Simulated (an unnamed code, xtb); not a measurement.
One start relaxed at several levels (xtb for GFN2-xTB, else the unnamed code in def2-TZVP; the unnamed code runs restricted): GeCl4, start shape: seesaw.

```xyz
5

Ge     0.3749    -0.2283     0.0489
Cl     1.0574     1.2184     1.5717
Cl    -0.3076    -1.6750    -1.4738
Cl     0.2583     1.3963    -1.4424
Cl    -1.3830    -0.7112     1.2956
```
Charge 0, spin multiplicity 1.

Bonds are judged by distance (1.2 times the sum of covalent radii, 1.32 for bridging hydrogen, 1.5 where pieces are held stiffly; atoms across a flat four-ring of two O, N, S or halogen bridges, and doubly bridged s-block atoms, are not joined).

| level | first stationary point | lowering from it (kcal/mol) | final structure | point group | Cl–Ge bonds (Å) | lowest mode (cm⁻¹) | rough cost (core-s, shared machine) |
|---|---|---|---|---|---|---|---|
| GFN2-xTB | minimum | 0.0 | same bonds, tetrahedral | Td | 2.127 to 2.128 | 102 | - |
| PBE | minimum | 0.0 | same bonds, tetrahedral | Td | 2.140 | 116 | 80 |
| PBE0 | minimum | 0.0 | same bonds, tetrahedral | Td | [?] | [?] | 300 |

Q: Estimate the withheld PBE0 entries.

A: 
- PBE0, Cl–Ge bonds (Å): 2.117
- PBE0, lowest mode (cm⁻¹): 123
